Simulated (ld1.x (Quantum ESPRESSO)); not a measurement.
## PBEsol PAW dataset for cadmium, scalar-relativistic all-electron reference.

```json
{"Element": "cadmium", "Generator": "ld1.x (Quantum ESPRESSO) 7.5", "Type": "PAW", "Functional": "PBEsol", "Relativity": "scalar-relativistic", "Frozen core": "[Kr]", "Valence charge": "12", "Reference configuration": "4d10 5s0 5p0 (charge +2)", "Partial waves": "5s (bound, empty): rcut 1.60, rcutus 2.00 bohr; 5s channel at -0.85 Ry: rcut 1.60, rcutus 2.00 bohr; 5p (bound, empty): rcut 2.60, rcutus 2.90 bohr; 5p channel at 0.05 Ry: rcut 2.60, rcutus 2.90 bohr; 4d (bound): rcut 1.95, rcutus 2.05 bohr; 4d channel at -1.4 Ry: rcut 1.95, rcutus 2.05 bohr", "Local potential": "all-electron potential smoothed inside 1.60 bohr (lloc = -1)", "Core correction": "Bessel-smoothed model core inside 1.10 bohr", "Augmentation charge": "PSQ, inside the norm-conserving radii"}
```

(1) Estimate the cutoffs (Ry, on a coarse ladder) from which the occupation-weighted sum of valence levels, in a spherical-Bessel basis at the reference potential, stays within 10 and 1 mRy of its value at 400 Ry.

(2) Does the potential have ghost states?

(3) Is the overlap operator S = 1 + Σ q|β⟩⟨β| positive definite (Bessel basis up to 400 Ry)?

Results:

(1) 25 Ry and 45 Ry.

(2) Ghost state, extra bound levels that the all-electron valence spectrum of the same l lacks: s at -70.3 eV. A true bound ghost makes a file unfit for plane-wave use.

(3) Yes: its lowest eigenvalue is 0.33 (d channel).

Its largest configuration-test error is -125 meV (4d9 5s0 5p0). 1 of 7 tests not solved or not reliable. Not counted: 4d8 5s0 5p0 (solver errors, printed error -675 eV).

Cost: the calculation behind this took 3.9 s (wall time) on one thread (processor not recorded).
